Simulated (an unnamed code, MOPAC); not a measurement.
Si10H16 rod of 1 cage, neutral singlet in the gas phase. 

Cartesian coordinates (Å):
```xyz
26

Si    -2.7174     0.0000     0.0000
Si    -1.3622    -1.3622    -1.3622
Si    -1.3622     1.3622     1.3622
Si     0.0000    -2.7174     0.0000
Si     0.0000     0.0000    -2.7174
Si     0.0000     0.0000     2.7174
Si     0.0000     2.7174     0.0000
Si     1.3622    -1.3622     1.3622
Si     1.3622     1.3622    -1.3622
Si     2.7174     0.0000     0.0000
H     -3.6018     0.8644    -0.8644
H     -3.6018    -0.8644     0.8645
H     -2.2348    -2.2348    -2.2348
H     -2.2348     2.2348     2.2348
H      0.8644    -3.6018    -0.8644
H     -0.8644    -3.6018     0.8644
H      0.8644    -0.8644    -3.6018
H     -0.8644     0.8644    -3.6018
H      0.8644     0.8644     3.6018
H     -0.8644    -0.8644     3.6018
H      0.8644     3.6018     0.8644
H     -0.8644     3.6018    -0.8644
H      2.2348    -2.2348     2.2348
H      2.2348     2.2348    -2.2348
H      3.6018     0.8644     0.8644
H      3.6018    -0.8644    -0.8645
```
Charge 0, spin multiplicity 1.

All levels are single points at this geometry (PBE-D3(BJ)/def2-SVP); Pople sets use spherical d functions. Orbital energies aren't observables, and empty levels follow the basis.

| level | HOMO (eV) | LUMO (eV) | gap (eV) | dipole (D) | vertical IE, Delta-SCF (eV) |
|---|---|---|---|---|---|
| PBE-D3(BJ)/def2-SVP in the unnamed code | -6.78 | -1.83 | 4.96 | 0.00 | 8.60 |
| PBE0-D3(BJ)/def2-SVP in the unnamed code | -7.86 | -1.16 | 6.70 | 0.00 | 9.14 |
| AM1 in MOPAC | -10.17 | -1.31 | 8.85 | 0.00 | – |
| PM3 in MOPAC | -9.05 | -2.26 | 6.79 | 0.00 | – |
| PM6 in MOPAC | -8.79 | -1.67 | 7.12 | 0.00 | – |
| PM7 in MOPAC | -10.17 | -0.43 | 9.74 | 0.00 | – |

The unnamed code is an electronic-structure program.
